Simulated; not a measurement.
A set of 12 reactions (substitution), with CCSD(T)/CBS values in kJ/mol:

```csv
reaction,ΔE
`F[SiH](F)C#C[SiH3]` + NH₃ → `NC#C[SiH3]` + `F[SiH2]F`,96.9
`NB([SeH])CO` + `NCS` → `NCSCO` + `NB[SeH]`,14.3
`OCOB[SiH3]` + `O[SiH3]` → `OCO[SiH3]` + `OB[SiH3]`,6.9
`N#CCCC#N` + H–F → `N#CCF` + `CC#N`,65.3
`COC(N)[SiH3]` + NH₃ → `COC(N)N` + SiH₄,6.9
`O=[CH][GeH2][SiH3]` + `NBN` → `NBNC=O` + `[SiH3][GeH3]`,-50.9
`C=C[SiH]([SiH3])[SiH3]` + `OB(O)Cl` → `C=COB(O)Cl` + `[SiH3][SiH2][SiH3]`,66.4
`C=CCC(=O)O` + CH₃OH → `COCC(=O)O` + `C=C`,53.3
`CBOCC` + `S[SiH2]BCl` → `CS[SiH2]BCl` + `CBOC`,26.1
`CBC` + `CN[SiH2]O` → `CN[SiH2]OC` + `BC`,106.9
`C[O][GeH]([F])[SH]` + `C[NH][Hf]([F])([F])[F]` → `C[N](C)[Hf]([F])([F])[F]` + `[OH][GeH]([F])[SH]`,-31.4
`C[O][Ga]([SH])[O][SiH3]` + `[OH][GeH2][SeH]` → `C[Se][GeH2][OH]` + `[OH][Ga]([SH])[O][SiH3]`,-57.9
```

Gas-phase electronic energies from the program, PBE0-D4/def2-TZVP geometries. CCSD(T)/CBS is the MP2 limit (def2-TZVPP, def2-QZVPP) plus CCSD(T) − MP2 in def2-TZVPP, frozen cores. This one scheme is used for every species. DFT in def2-TZVPP. B3LYP here is the variant with VWN-RPA as its local correlation; programs differ in this. Elements past krypton have def2 core potentials. For Ga, Ge, Hf, Se outer-core shells are correlated without core-valence functions, which leaves a few kJ/mol of doubt a bond. Scalar relativity is left out up to krypton. Each species was taken in one conformer, which may not be the lowest.

Problem. Give the mean, mean absolute and largest difference (level minus CCSD(T)/CBS, kJ/mol) for: PBE-D4, r2SCAN-D4, ωB97M-V, PBE, r2SCAN, PBE0, B3LYP, HF/def2-TZVPP, MP2/def2-TZVPP, SCS-MP2/def2-TZVPP, CCSD/def2-TZVPP, CCSD(T)/def2-TZVPP, SCS-MP2/def2-QZVPP, MP2/CBS(def2). (Best estimate.)

Solution. The program gave:
```csv
level,mean,mean absolute,largest
PBE-D4,-5.0,6.2,-22.6
r2SCAN-D4,-4.8,6.2,-16.7
ωB97M-V,-3.2,4.5,-13.4
PBE,-6.0,7.2,-25.2
r2SCAN,-5.1,6.7,-18.2
PBE0,-5.2,6.7,-23.6
B3LYP,-6.2,9.1,-25.7
HF/def2-TZVPP,-7.6,13.2,-26.3
MP2/def2-TZVPP,-0.3,3.1,-6.6
SCS-MP2/def2-TZVPP,-2.1,2.3,-6.0
CCSD/def2-TZVPP,-1.8,3.9,-7.5
CCSD(T)/def2-TZVPP,-1.7,2.8,-5.8
SCS-MP2/def2-QZVPP,-1.0,1.4,-3.3
MP2/CBS(def2),1.4,4.6,11.0
```

The largest T1 diagnostic in the set is 0.015, for `C[NH][Hf]([F])([F])[F]` (customary mark 0.02).

CCSD(T)/CBS is a level of theory with its own doubt, and the functionals carry their triple-zeta basis error, so these figures describe this set and don't rank the functionals.

Wall times of runs on species here (2 to 15 atoms): PBE-D4/def2-TZVPP single point (47 runs), 0.2 to 8.5 s each on 2 to 4 threads, plus one NVIDIA H100 GPU for 4 of the runs; B97M-V/def2-TZVPP single point (34 runs), 0.45 to 29 s each on 2 to 4 threads, plus one NVIDIA H100 GPU for one of the runs; MP2/def2-QZVPP single point (39 runs), 3.2 to 47 s each on 2 to 4 threads, plus one NVIDIA H100 GPU for 5 of the runs; PBE0-D4/def2-TZVP vibrational analysis (34 runs), 1.2 s to 5 min each on 2 to 4 threads, plus one NVIDIA H100 GPU for one of the runs. They ran on various AMD EPYC, Arm Neoverse and Intel Xeon processors (where recorded). Some hosts and some GPUs were shared, and the program was a development build.
